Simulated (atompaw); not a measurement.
# Cutoff test, indium, PAW (atompaw)

atompaw 4.2.0.5 input, output lines left out:

```
In 49
GGA-PBE scalarrelativistic loggrid 1500 logderivrange -8 5 326
5 5 4 0 0 0
5 1 0
0 0 0
c
c
c
c
v
c
c
v
v
c
v
2
1.80 1.55 1.60 1.25
y
-0.5
n
n
y
2.3
n
custom rrkj gramschmidtortho sinc
3 0.5 ultrasoft
1.80
1.80
1.50
1.35
1.65
1.80
```

The pseudo-atom Hamiltonian at the reference potential is diagonalised in spherical Bessel functions j_l(qr) that vanish at 20 bohr, with q² up to the cutoff. All-electron valence levels (Ry): 5s -1.0970, 4p -6.2914, 5p -0.6197, 4d -1.9163.

Q: How do the lowest levels (Ry) of each channel move with the cutoff, and are there ghosts?

A:

| cutoff (Ry) | s #1 | s #2 | s #3 | p #1 | p #2 | p #3 | d #1 | d #2 | f #1 | f #2 | Σ f·Δε (mRy) |
| --- | --- | --- | --- | --- | --- | --- | --- | --- | --- | --- | --- |
| 8 | -7.0975 | -1.0736 | -0.2638 | -4.3392 | -0.4382 | -0.1309 | -0.2179 | -0.0710 | -0.0529 | 0.0414 | 28745.0 |
| 15 | -8.7212 | -1.0965 | -0.2692 | -5.8975 | -0.5449 | -0.1528 | -0.2195 | -0.0716 | -0.0530 | 0.0412 | 19333.2 |
| 21 | -9.2054 | -1.0967 | -0.2692 | -6.1777 | -0.5758 | -0.1589 | -1.1052 | -0.1788 | -0.0530 | 0.0411 | 8794.7 |
| 35 | -9.6266 | -1.0970 | -0.2692 | -6.2894 | -0.6027 | -0.1642 | -1.9118 | -0.1897 | -0.0530 | 0.0410 | 57.7 |
| 45 | -9.7202 | -1.0970 | -0.2692 | -6.2908 | -0.6102 | -0.1658 | -1.9153 | -0.1897 | -0.0530 | 0.0410 | 14.2 |
| 60 | -9.7415 | -1.0970 | -0.2692 | -6.2911 | -0.6177 | -0.1674 | -1.9162 | -0.1897 | -0.0530 | 0.0410 | 3.9 |
| 80 | -9.7427 | -1.0971 | -0.2692 | -6.2913 | -0.6195 | -0.1678 | -1.9163 | -0.1897 | -0.0530 | 0.0410 | 1.5 |
| 110 | -9.7431 | -1.0971 | -0.2692 | -6.2914 | -0.6197 | -0.1678 | -1.9164 | -0.1897 | -0.0530 | 0.0410 | 0.3 |
| 400 | -9.7431 | -1.0971 | -0.2692 | -6.2914 | -0.6197 | -0.1678 | -1.9164 | -0.1897 | -0.0530 | 0.0410 | 0.0 |

Result: ghost state, extra bound levels that the all-electron valence spectrum of the same l lacks: s at -132.6 eV (a true bound ghost makes a file unfit for plane-wave use); 10 mRy is reached at 55 Ry and 1 mRy at 90 Ry.

Run time: the atompaw run behind this needed 1.4 s (wall time) on one thread (processor not recorded).
